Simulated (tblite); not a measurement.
Compound: C2H9OSi2 (doublet state).
Numbering: `[CH2:1][O:2][SiH2:3][CH2:4][SiH3:5]` (hydrogens: H6, H7 on C1; H8, H9 on Si3; H10, H11 on C4; H12, H13, H14 on Si5)

Geometry (GFN2-xTB, Å), atoms numbered from 1 in this order:
```
atom  x, y, z in Å
C1    -2.508   -0.349    0.767
O2    -1.315    0.144    0.442
Si3   -0.689    0.728   -0.949
C4     1.072    1.196   -0.451
Si5    2.020   -0.105    0.561
H6    -3.268   -0.481    0.022
H7    -2.640   -0.659    1.785
H8    -0.731   -0.305   -1.992
H9    -1.478    1.877   -1.416
H10    1.623    1.412   -1.366
H11    1.055    2.128    0.113
H12    1.409   -0.288    1.877
H13    2.049   -1.381   -0.161
H14    3.401    0.361    0.746
```

Calculated harmonic vibrations of the isolated species, GFN2-xTB (tblite), most abundant isotopes, no scaling. Against measured fundamentals such values can be off by several per cent, at times by over 20. Modes of hydrogen on silicon can be 10 to 20 % off. One conformer, not necessarily the lowest. Open shells enter through the occupations alone, without spin polarisation, and single modes of such species can be off by tens of per cent.

Harmonic wavenumbers (cm⁻¹): 33.0, 86.5, 102.5, 128.2, 150.6, 190.1, 225.5, 276.3, 469.2, 493.1, 521.6, 588.2, 647.0, 705.3, 735.9, 761.3, 791.7, 795.4, 804.5, 825.1, 845.3, 1028.6, 1081.7, 1148.7, 1302.3, 1380.6, 1463.3, 2173.5, 2214.9, 2223.3, 2242.1, 2269.1, 2977.9, 2995.2, 3115.9, 3163.4.

A = 5156, B = 1687, C = 1354 MHz; mass 105.019 u (most abundant isotopes); point group C1, symmetry number 1; spin multiplicity 2.

**Question.** Zero-point energy?

**Answer.** ½Σν̃ = 20478 cm⁻¹ = 244.98 kJ/mol.

**Question.** Give the ideal-gas entropy at 500 K and 1 bar in the rigid-rotor, harmonic-oscillator model (classical rotation).

**Answer.** Translation 177.65, rotation 122.36, vibration 194.27, spin (R ln 2) 5.76: S = 500.0 J/(mol K).

**Question.** And Cp and H(500 K) − H(0)?

**Answer.** Cp = 199.46 J/(mol K), of which vibrations give 166.20 (their classical limit is 36 R = 299.3); H(500 K) − H(0) = 63.85 kJ/mol without the zero-point energy, 47.23 from vibrations.

**Question.** Which modes carry the vibrational entropy at 500 K?

**Answer.** 33.0 cm⁻¹: 27.89; 86.5 cm⁻¹: 19.90; 102.5 cm⁻¹: 18.50; 128.2 cm⁻¹: 16.65; 150.6 cm⁻¹: 15.33; 190.1 cm⁻¹: 13.43 J/(mol K); the other 30 give 82.56 together.

**Question.** What must be added to the electronic energy to get the Gibbs energy at 500 K and 1 bar?

**Answer.** ZPE + [H(500 K) − H(0)] − T·S = 244.98 + 63.85 − 250.02 = 58.81 kJ/mol.

**Question.** How do the functions run with temperature in this model?

**Answer.** 
| T (K) | S (J/(mol K)) | Cp (J/(mol K)) | H − H(0) (kJ/mol) | G − H(0) (kJ/mol) | ln q(vib) |
| --- | --- | --- | --- | --- | --- |
| 150 | 327.5 | 97.1 | 10.06 | -39.07 | 3.37 |
| 250 | 385.4 | 132.6 | 21.53 | -74.81 | 5.99 |
| 298.15 | 410.1 | 148.6 | 28.31 | -93.97 | 7.20 |
| 400 | 458.0 | 177.4 | 44.97 | -138.22 | 9.68 |
| 600 | 538.0 | 217.2 | 84.72 | -238.10 | 14.22 |
| 900 | 633.9 | 255.2 | 156.05 | -414.47 | 20.26 |

q(vib) and H(0) count from the zero-point level.

**Question.** Blend soft modes into free rotors: weight 1/[1 + (100 cm⁻¹/ν̃)⁴] for the oscillator and the rest for a rotor with moment μB/(μ + B), μ = h/(8π²ν), B = 10⁻⁴⁴ kg m². What vibrational entropy results?

**Answer.** 178.07 J/(mol K) in place of 194.27, which changes −T·S at 500 K by +8.10 kJ/mol.

Hindered rotation and anharmonicity are outside this model. Other conformers, if any are populated, would add a mixing term that is left out. The structure is chiral; the term R ln 2 for an equal mix with its mirror image is left out.

Timing: the GFN2-xTB harmonic vibrations run behind this (14 atoms in its input) took 0.38 s of wall time on one thread of Arm Neoverse V1. The host was shared, so the time is rough.
